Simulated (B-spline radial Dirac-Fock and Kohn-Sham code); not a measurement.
## Fm²⁺: L3-M45M45 lines in intermediate coupling

System: fermium as Fm²⁺, [Rn] 5f12, inside a Watson sphere of charge -2 and radius 2.4 Å (a model of the Madelung potential; inside it an electron's potential energy is raised by 12.0 eV).

Input file task.json (cfg lists n, l and occupation; rrms is the nuclear radius in fm):

```json
{"items": [{
  "Z": 100,
  "q": 2,
  "cfg": [[1, 0, 2], [2, 0, 2], [2, 1, 6], [3, 0, 2], [3, 1, 6], [3, 2, 10], [4, 0, 2], [4, 1, 6], [4, 2, 10], [4, 3, 14], [5, 0, 2], [5, 1, 6], [5, 2, 10], [5, 3, 12], [6, 0, 2], [6, 1, 6]],
  "A": 257,
  "rrms": 5.8852,
  "watson": [-2, 2.4],
  "do": ["binding", "quiet", "double"]
}]}
```

Launch: `python xray_run.py task.json out`

Calculated with an atomic code on a B-spline grid, using relaxed Dirac-Fock hole states (ΔSCF) with Breit and QED corrections and a finite nucleus. The two-hole levels come from diagonalising the Coulomb interaction among the jj configurations; intensities are independent-particle Coulomb rates. Kinetic energies are from the vacuum level. Correlation energy is missing from these numbers. Open outer shells are spectators and are not coupled to the holes.

```
kinetic energy (eV)  J  leading jj holes (weight)  leading LS term (weight)
            11208.3  0                M4M4 (1.00)                ³P0 (0.56)
            11241.9  2                M4M4 (1.00)                ³F2 (0.65)
            11490.7  4                M4M5 (1.00)                ¹G4 (0.83)
            11491.8  1                M4M5 (1.00)                ³P1 (1.00)
            11498.2  2                M4M5 (1.00)                ³P2 (0.51)
            11512.0  3                M4M5 (1.00)                ³F3 (1.00)
            11729.1  0                M5M5 (1.00)                ¹S0 (0.56)
            11758.0  2                M5M5 (1.00)                ¹D2 (0.48)
            11770.0  4                M5M5 (1.00)                ³F4 (0.83)
```

The intensity is shared as follows: 11490.7 eV 47.2 %, 11770.0 eV 25.9 %, 11512.0 eV 8.1 %, 11758.0 eV 7.7 %, 11498.2 eV 6.1 %, 11241.9 eV 2.7 %, 11729.1 eV 1.4 %, 11208.3 eV 0.5 %, 11491.8 eV 0.4 %.

The strongest line, by its leading LS label ¹G4, lies at 11490.7 eV. The mean weight of the leading component is 1.00 in jj and 0.71 in LS coupling, so jj labels describe these levels better.
